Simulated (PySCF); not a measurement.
Structure from NMR data

An unknown has the formula C₇H₁₆BOP. Its calculated NMR data are:

$^{1}$H NMR (600 MHz, computed): δ 5.73 (m, 1H), 3.84 (s, 3H), 1.13 (br, 3H), 1.08 (m, 9H).

$^{13}$C{$^{1}$H} NMR (computed): δ 147.0 (C), 77.5 (CH), 60.5 (CH3), 37.0 (C), 28.0 (CH3).

No relativistic terms, one conformer, equivalent nuclei averaged, no solvent model. PBE0-D3(BJ)/def2-SVP geometry; σ from GIAO-KT3/pcSseg-1; PySCF 2.14.0 with density-fitted response routines.

Scale: TMS for $^{1}$H (σref 31.32) and $^{13}$C (σref 182.31) (reference shieldings calculated alike).

Deduce the structure.

Results:


1. 5 carbon signals for 7 carbons: some carbons are equivalent by symmetry or fast rotation.
2. Carbon types of the structure: 2 × C, 1 × CH, 4 × CH3, leaving 3 H on heteroatoms.
3. δC 147.0: alkene carbon bearing oxygen; an sp2 carbon further deshielded by the attached heteroatom.
4. δC 77.5: β carbon of an enol-ether or enamine type C=C; the O or N lone pair pushes π density onto this β carbon and shields it.
5. δC 60.5: methyl carbon bonded to O; pulled downfield by the heteroatom.
6. δC 28.0: methyl carbon; saturated and bonded to C and H only.
7. δH 5.73: hydrogen on a β carbon of an enol-ether or enamine type C=C; a vinylic proton, deshielded by the sp2 carbon and the C=C anisotropy.
8. δH 3.84: hydrogen on a methyl carbon bonded to O; its carbon carries O, which withdraws density.
9. δH 1.08: hydrogen on a methyl carbon.

The compound is SMILES [BH3-][P@+]1(C(C)(C)C)C=C1OC.

The data come from this structure; uniqueness wasn't tested. Such data don't tell enantiomers apart.

Hydrogens on boron are broadened and split by $^{11}$B (spin 3/2, 80 %) and 10B (spin 3). Splittings by $^{31}$P in the carbon and heteronuclear signals aren't shown, as no couplings were computed. Shifts are as computed, not scaled to solution data. Of 1328 compounds with measured shifts, 309 miss one by over three times the rms of a fit or turn the order of signals round; such compounds aren't used in these exercises. Signals without a measured value on file couldn't be tested in this way. Multiplicities follow the n + 1 count of equivalent neighbours, as no J values were calculated; m marks all less simple cases, F and P coupling included.

The KT3/pcSseg-1 NMR shielding run behind this (26 atoms in its input) took 2.4 min (wall time) on one thread of Arm Neoverse N1, with a peak memory of 0.96 GiB. The host was shared with other jobs.
